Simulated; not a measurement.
Two members of one family (Series CdMeX), computed with an electronic-structure code in the gas phase; def2 core potentials for Cd, no spin–orbit coupling. Binding counts from free atoms in the multiplicity of their measured ground term, without zero-point energy. The structures are stationary points that may keep the symmetry of their start.

First: CdMe(vinyl) (singlet, charge 0, PBE-D4/def2-SVP geometry).

```csv
atom,x (Å),y (Å),z (Å)
Cd1,-0.068,0.542,0.113
C2,0.539,2.037,1.489
H3,1.645,2.127,1.506
H4,0.193,1.790,2.512
H5,0.115,3.021,1.206
C6,-0.662,-0.957,-1.246
C7,-0.254,-2.243,-1.185
H8,-1.354,-0.695,-2.070
H9,0.434,-2.619,-0.407
H10,-0.589,-3.003,-1.918
```

| level | HOMO (eV) | LUMO (eV) | gap (eV) | binding per atom (eV) |
| --- | --- | --- | --- | --- |
| PBE-D4/def2-SVP | -5.81 | -1.28 | 4.53 | 3.71 |
| BLYP-D4/def2-TZVP | -5.76 | -1.32 | 4.45 | 3.59 |
| r2SCAN-D4/def2-TZVP | -6.09 | -1.17 | 4.92 | 3.63 |
| PBE0-D4/def2-SVP | -6.95 | -0.48 | 6.48 | 3.66 |
| HSE06-D4/def2-TZVP | -6.61 | -0.93 | 5.68 | 3.64 |

Metal–donor distances: 2 × C 2.11 to 2.12 Å.

Second: CdMe(SeMe) (singlet, charge 0, PBE-D4/def2-SVP geometry).

```csv
atom,x (Å),y (Å),z (Å)
Cd1,-0.419,-0.073,0.883
C2,0.214,1.306,2.371
H3,-0.036,2.340,2.061
H4,1.309,1.227,2.520
H5,-0.296,1.084,3.328
Se6,-1.183,-1.703,-0.837
C7,-0.047,-1.111,-2.355
H8,-0.266,-0.067,-2.642
H9,-0.306,-1.774,-3.202
H10,1.028,-1.228,-2.127
```

Problem. Estimate the same table for the second.

Solution. 
| level | HOMO (eV) | LUMO (eV) | gap (eV) | binding per atom (eV) |
| --- | --- | --- | --- | --- |
| PBE-D4/def2-SVP | -4.90 | -1.36 | 3.53 | 3.35 |
| BLYP-D4/def2-TZVP | -4.88 | -1.44 | 3.44 | 3.25 |
| r2SCAN-D4/def2-TZVP | -5.26 | -1.23 | 4.03 | 3.30 |
| PBE0-D4/def2-SVP | -6.01 | -0.67 | 5.33 | 3.32 |
| HSE06-D4/def2-TZVP | -5.72 | -1.13 | 4.59 | 3.30 |

Metal–donor distances: 1 × C 2.13 Å, 1 × Se 2.49 Å.

Cost: 18 timed runs behind this (inputs of 10 atoms) took 0.8 to 23 s of wall time each (median 5.5 s), on 4 threads of Arm Neoverse V1 or Intel Xeon at 2.5 GHz. Of these: PBE-D4/def2-SVP single point (2 runs), 0.8 to 2.5 s each; PBE0-D4/def2-SVP single point (2 runs), 0.9 to 6 s each; PBE0-D4/def2-TZVP single point (2 runs), 1.6 to 5.5 s each; PBE-D4/def2-SVP relaxation (2 runs), 11 to 23 s each. Each time covers all that its run computed. The hosts were shared, so the times are rough. The program was a development build.
